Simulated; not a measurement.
Program: an electronic-structure code.

input.yaml

```yaml
crystal:
  periodic: [false, false, false]
  atoms:
    - { symbol: C, position_ang: [0.022103, 1.233656, -0.967323] }
    - { symbol: Si, position_ang: [0.503514, -0.35129, -0.114637] }
    - { symbol: F, position_ang: [2.107179, -0.534622, -0.337423] }
    - { symbol: Si, position_ang: [-0.478859, -1.19908, 1.662999] }
    - { symbol: H, position_ang: [0.188898, 1.14738, -2.053192] }
    - { symbol: H, position_ang: [0.635867, 2.071169, -0.59768] }
    - { symbol: H, position_ang: [-1.039799, 1.459848, -0.790369] }
    - { symbol: H, position_ang: [-0.002251, -2.599993, 1.898088] }
    - { symbol: H, position_ang: [-1.936651, -1.227079, 1.299539] }
basis:
  gaussian: { orbitals: def2-SVP }
hamiltonian:
  xc: pbe0
neb:
  order_check: false
  images: 8
  f_tol: 0.03
  max_iterations: 8
  initial_path: idpp
  climbing: false
  final_atoms:
    - { symbol: C, position_ang: [0.022103, 1.233656, -0.967323] }
    - { symbol: Si, position_ang: [0.503514, -0.35129, -0.114637] }
    - { symbol: F, position_ang: [2.107179, -0.534622, -0.337423] }
    - { symbol: Si, position_ang: [-0.478859, -1.19908, 1.662999] }
    - { symbol: H, position_ang: [0.188898, 1.14738, -2.053192] }
    - { symbol: H, position_ang: [0.635867, 2.071169, -0.59768] }
    - { symbol: H, position_ang: [-1.039799, 1.459848, -0.790369] }
    - { symbol: H, position_ang: [-0.002251, -2.599993, 1.898088] }
    - { symbol: H, position_ang: [-1.936651, -1.227079, 1.299539] }
```

Command:

```bash
$ dft run input.yaml --threads 1 --pin off --max-ram 2048MiB --backend cpu --events-out ev --progress --plain --runs-dir out
```

Problem. What happens when this is run?

Solution. The input was rejected before any iteration.

```
Error: invalid value for `neb.final_atoms`: is identical to crystal.atoms — the two endpoints must differ for a path to exist
```

Timing: the PBE0/def2-SVP path search behind this (9 atoms in its input) lasted 0.05 s of wall time on one thread of Intel Xeon at 2.5 GHz (Skylake/Cascade Lake). The host was shared, and the program was a development build.
